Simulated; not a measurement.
Cost against result

Saddle point of C$_{2}$H$_{7}$BClF, singlet (C₂H₆BF ([CH3][B]([CH3])[F]) + HCl → C₂H₆BCl ([CH3][B]([CH3])[Cl]) + HF; bonds formed: B1–Cl6, F2–H5; bonds broken: B1–F2, H5–Cl6), PBE0-D4/def2-TZVP structure:

B1  (0.101, -0.080, 0.152)
F2  (1.374, -0.017, 1.083)
C3  (0.504, -0.541, -1.284)
C4  (-0.877, 1.088, 0.493)
H5  (0.874, -0.941, 1.543)
Cl6  (-0.417, -1.771, 1.300)
H7  (1.194, -1.386, -1.289)
H8  (-0.379, -0.819, -1.864)
H9  (0.986, 0.291, -1.810)
H10  (-1.024, 1.230, 1.565)
H11  (-0.483, 2.024, 0.079)
H12  (-1.854, 0.922, 0.034)
(Å)

Barriers are electronic and count from the start structure reached by relaxing down the imaginary mode.

Basis: as named in each row; cores frozen in the correlated methods. B3LYP uses VWN-RPA correlation. Extrapolation: Hartree–Fock as exp(−7.88 √X), correlation as X^−2.97.

Times are rough, for one single point on 8 threads of a shared host (Intel Xeon 6975P-C).

The estimate by CCSD(T) at an estimated basis limit (MP2 extrapolated from triple and quadruple zeta, plus CCSD(T) − MP2 in triple zeta) is 114.0 kJ/mol.

```csv
method,basis,time (s),barrier (kJ/mol),method less estimate
HF,STO-3G,under 1,76.0,-38.0
PBE-D4,STO-3G,under 1,-24.2,-138.2
SPW92,def2-SVP,under 1,36.5,-77.5
B3LYP-D4,6-31G,under 1,106.6,-7.4
PBE-D4,def2-SVP,under 1,71.0,-42.9
PBE0-D4,def2-SVP,under 1,86.2,-27.8
SPW92,def2-TZVPP,under 1,54.1,-59.9
PBE-D4,def2-TZVPP,under 1,85.4,-28.6
BLYP-D4,def2-TZVPP,under 1,106.2,-7.7
B3LYP-D4,def2-TZVPP,under 1,115.3,1.4
wB97M-V,def2-SVP,under 1,90.8,-23.2
BHLYP-D4,def2-TZVPP,under 1,131.6,17.6
PBE0-D4,def2-TZVPP,1,98.3,-15.7
r2SCAN-D4,def2-TZVPP,1,94.8,-19.2
CAM-B3LYP-D4,def2-TZVPP,1,117.5,3.6
CCSD(T),def2-SVP,1,115.4,1.4
r2SCAN0-D4,def2-TZVPP,1,103.9,-10.1
B2PLYP,def2-TZVPP,2,119.0,5.0
PBE-QIDH,def2-TZVPP,2,106.0,-7.9
RPA on PBE,def2-TZVPP,2,113.0,-1.0
wB97X-V,def2-TZVPP,2,111.0,-3.0
wB97M-V,def2-TZVPP,2,106.6,-7.4
B97M-V,def2-TZVPP,2,118.3,4.3
MP2,def2-QZVPP,7,103.7,-10.3
CCSD(T),def2-TZVPP,22,114.9,0.9
```

All methods are single points on the PBE0-D4 structures; a negative value means that the method puts the saddle structure below the start.

The T1 diagnostic stays at or below 0.011.

Labels in which every atom is bracketed show which atoms are joined, not bond orders.
